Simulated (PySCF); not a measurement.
Structure problem from calculated spectra and properties.

Formula: C7H7ClO.

- 13C NMR: chemical shifts (computed TMS as zero) by class: 146.6 (1 C), 145.7 (1 C), 135.8 (2 C), 135.6 (2 C), 71.4 (1 C) ppm [GIAO PBE0/pcSseg-1]
- Dipole: 1.24 D [PBE0/def2-SVPD]
- Rotational structure: rotational constants A, B, C: 4.554, 0.667, 0.612 GHz [GFN2-xTB]
- Polarisability: 99.7 au [PBE0/def2-SVPD]
- 1H NMR: chemical shifts (computed TMS as zero) by class: 7.65 (2 H), 7.60 (2 H), 4.77 (2 H), 0.10 (1 H) ppm [GIAO PBE0/pcSseg-1]
- NMR, other nuclei: isotropic shieldings of nuclei other than C and H, by class: 266 (1 O), 714 (1 Cl) ppm [GIAO PBE0/pcSseg-1]

Electronic properties: PySCF, gas phase, density fitting. Levels stand in brackets. NMR shifts are as computed; neighbouring signals can stand in another order in a measured spectrum. Geometry: GFN2-xTB, one conformer, isolated molecule. Each NMR value is the plain mean over a class of atoms that symmetry, rotation or inversion makes alike.

Question: What is the compound? Reason from the data.

Answer: Numbering: `[OH:1][CH2:2][c:3]1[cH:4][cH:5][c:6]([Cl:7])[cH:8][cH:9]1`. Its formula, C7H7ClO, gives 4 degrees of unsaturation: 1 ring and 3 π bonds in the structure found (Kekulé form). 7 carbons fall into 5 classes; from least to most shielded: substituted aromatic carbon [C3] (146.6 ppm), aromatic C–Cl carbon [C6] (145.7 ppm), aromatic CH carbon [C4/C9] (135.8 ppm, 2 C, up to 3.0 ppm apart in this geometry), aromatic CH carbon [C5/C8] (135.6 ppm, 2 C), carbinol carbon (C–OH) [C2] (71.4 ppm). Hydrogen classes from least to most shielded: 2 H on 2 aromatic CH carbons, C5/C8 (7.65 ppm), 2 H on 2 aromatic CH carbons, C4/C9 (7.60 ppm), 2 H on a carbinol carbon (C–OH), C2 (4.77 ppm), 1 H on an alcohol oxygen, O1 (0.10 ppm). The other shieldings belong to: 266 ppm, alcohol oxygen [O1]; 714 ppm, aryl chlorine [Cl7]. By its constants the optimised geometry is an asymmetric top. Structure: 4-chlorobenzyl alcohol, `OCC1=CC=C(Cl)C=C1`. Computed isomers that give other values at the same levels: `C#C[C@@H]1C[C@H](CCl)C1=O` (rotational constant A: 2.616 GHz; this holds for the one conformer computed); `C#C/C=C(/Cl)[C@H](C)C=O` (rotational constant A: 1.707 GHz; this holds for the one conformer computed); `COC1=CC=C/C1=C\Cl` (13C chemical shifts (computed TMS as zero) by class: 164.9 (1 C), 148.6 (1 C), 141.1 (1 C), 140.6 (1 C), 114.4 (1 C), 103.0 (1 C), 58.0 (1 C) ppm). The assignments are read from this structure; whether some other isomer fits the data as well wasn't checked.

Shape of the structure used: `[OH:1][CH2:2][c:3]1[cH:4][cH:5][c:6]([Cl:7])[cH:8][cH:9]1`: O1–C2–C3–C4 86°, H–O1–C2–C3 -55°.

Timing: 5 timed runs behind this (inputs of 16 atoms) needed 36 s to 3 min of wall time each (median 51 s), on one thread of Arm Neoverse V2 or Intel Xeon Platinum 8488C (where recorded). For example: PBE0/pcSseg-1 NMR shielding (2 runs), 36 s each; TDDFT PBE0/def2-SVPD, 59 s. This isn't a like-for-like benchmark. Some hosts were shared, so the times are rough.
